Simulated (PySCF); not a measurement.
Ligands exchanged one at a time, Al I-H. Gas-phase values, no solvent. Strings in code marks are SMILES.

The S1–T1 gap (TDA) from two functionals at the same geometries (B3LYP-D3(BJ)/def2-TZVP), both in PySCF: PBE-D3(BJ)/def2-TZVP and ωB97X-D3(BJ)/def2-TZVP. Excitations are Tamm–Dancoff values on a coarser integration grid. The basis has no diffuse functions, so Rydberg states are missing or too high. Spin–orbit coupling is left out. In iodides it mixes singlets and triplets and can shift levels by as much as these gaps, so they compare the functionals and don't predict measured splittings.

```json
[
 {"species": "0 of 3 I replaced by H (`[Al]([I])([I])[I]`)", "PBE-D3(BJ)/def2-TZVP (eV)": "0.24", "ωB97X-D3(BJ)/def2-TZVP (eV)": "0.32"},
 {"species": "1 of 3 I replaced by H (`[I][AlH][I]`)", "PBE-D3(BJ)/def2-TZVP (eV)": "0.11", "ωB97X-D3(BJ)/def2-TZVP (eV)": "0.10"},
 {"species": "2 of 3 I replaced by H (`[AlH2][I]`)", "PBE-D3(BJ)/def2-TZVP (eV)": "0.14", "ωB97X-D3(BJ)/def2-TZVP (eV)": "0.17"}
]
```

Over these rows, drawn at random from the members with no instability flagged (it was tested for open shells, ions and some series alone), PBE minus ωB97X-D3(BJ): mean -0.04 eV, from -0.08 eV to 0.00 eV.
